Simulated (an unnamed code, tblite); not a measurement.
Clusters of 4 atoms, binary: E(high spin) − E(low spin) (eV) at several levels, gas phase, relaxed structures; the unnamed code, xTB through tblite. Each state is relaxed at the level in the geometry column; the other columns are single points. Clusters are the lowest isomers that short searches found in that spin, judged at the geometry's level. Core potentials for Sn in the def2 sets, no spin–orbit coupling. xTB has no spin-polarisation term. Singlets are spin-restricted. The structures are stationary points that may keep the symmetry of their start. Remarks come from the PBE and PBE0 runs and from stability tests at other levels; not every state was tested. HOMO above LUMO (over both spins in singlets and doublets, within one spin in higher multiplets; at PBE or PBE0), or a gap under 0.15 eV within one spin, warns that the state may not be the lowest or that an electron is smeared out.

| species | state | geometry | GFN1-xTB | GFN2-xTB | PBE-D4/def2-TZVP | r2SCAN-D4/def2-TZVP | PBE0-D4/def2-TZVP | remarks |
| --- | --- | --- | --- | --- | --- | --- | --- | --- |
| AlSi3⁺ | quintet − singlet | PBE0-D4/def2-TZVP | 2.35 | 1.97 | 1.94 | 1.73 | 1.67 | – |
| As2S2 | quintet − singlet | r2SCAN-D4/def2-SVP | 4.65 | 3.81 | 3.45 | 3.21 | 3.35 | – |
| Ge2C2⁺ | quartet − doublet | r2SCAN-D4/def2-SVP | 2.14 | 2.53 | 2.26 | 2.26 | 2.49 | gap within one spin near zero |
| GeC3 | quintet − singlet | PBE-D4/def2-TZVP | 4.31 | 4.65 | 3.74 | 3.51 | 3.85 | restricted SCF unstable at other levels |
| P3Se | quartet − doublet | PBE-D4/def2-SVP | 2.13 | 1.59 | 1.67 | 1.60 | 1.62 | – |
| SiB3 | quartet − doublet | r2SCAN-D4/def2-TZVP | 2.11 | 2.19 | 1.03 | 0.83 | 0.92 | – |
| Sn2Ge2 | quintet − singlet | PBE0-D4/def2-SVP | 2.55 | 2.89 | 2.15 | 2.00 | 2.08 | – |
| Al2Si2 | quintet − singlet | PBE-D4/def2-TZVP | 1.34 | 0.92 | 0.46 | – | 0.27 | triplet lowest at PBE0 |
| Li3Si | quartet − doublet | PBE-D4/def2-TZVP | 2.21 | 1.08 | 0.63 | 0.57 | 0.55 | – |

Run times (inputs of 4 atoms), on various AMD EPYC, Arm Neoverse and Intel Xeon processors: PBE-D4/def2-SVP relaxation in the unnamed code, 4.4 s on 4 threads; r2SCAN-D4/def2-TZVP single point in the unnamed code (28 runs), 2 to 23 s each on 2 to 4 threads; PBE0-D4/def2-SVP relaxation in the unnamed code, 1.9 min on 2 threads. The hosts were shared, and the unnamed code was a development build.
